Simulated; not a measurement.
Dispersion coefficients C6 (hartree bohr^6) between ground-configuration atoms and ions, from the Casimir-Polder integral (3/pi) of alpha_A(iw) alpha_B(iw). Calculated with a radial shooting solver on a logarithmic mesh with Libxc functionals: scalar-relativistic Kohn-Sham, LDA (Slater exchange, VWN5 correlation), spin-polarised, spherical densities, finite nucleus; open shells are filled with parallel spins first (spin-orbit coupling, left out, can overturn this in heavy ions); Fermi nuclear charge, rms radius of each element as measured or else 0.836 A^(1/3) + 0.57 fm. Response by self-consistent Sternheimer equations with the Hartree and adiabatic LDA kernel, the relativistic mass of each level held fixed and spin-orbit coupling left out. For heavy and open-shell atoms this level of theory can miss by tens of per cent.

C6,Cs,Sm+,Xe,Ar,Pt+,Ag,Kr+,Ag3+,Sm
Cs,5782,,,,,,,,
Sm+,1794,661.5,,,,,,,
Xe,933.2,407.5,306.3,,,,,,
Ar,412.7,186.3,146.1,70.62,,,,,
Pt+,543.5,244.4,190.2,92.15,121.5,,,,
Ag,1204,475.6,318.0,148.0,193.7,353.5,,,
Kr+,385.5,177.0,141.5,68.88,90.23,141.8,67.46,,
Ag3+,162.2,79.64,67.87,33.94,45.75,65.77,33.91,18.93,
Sm,3829,1338,767.0,343.7,450.2,935.2,323.1,138.5,2769

Static polarisabilities (bohr^3): Cs ([Xe] 6s1) 354.2, Sm+ ([Xe] 4f6 6s1) 75.04, Xe ([Xe]) 28.72, Ar ([Ar]) 12.02, Pt+ ([Xe] 4f14 5d9) 16.12, Ag ([Kr] 4d10 5s1) 44.73, Kr+ ([Ar] 3d10 4s2 4p5) 10.92, Ag3+ ([Kr] 4d8) 4.163, Sm ([Xe] 4f6 6s2) 174.4. The combination rule 2 Ca Cb / ((alpha_b/alpha_a) Ca + (alpha_a/alpha_b) Cb) gives 191.6 for Pt+-Xe, against 190.2 from the integral.

Timing: 9 timed runs behind this needed 0.98 to 3.3 s of wall time each (median 2.6 s), on one thread (processor not recorded).
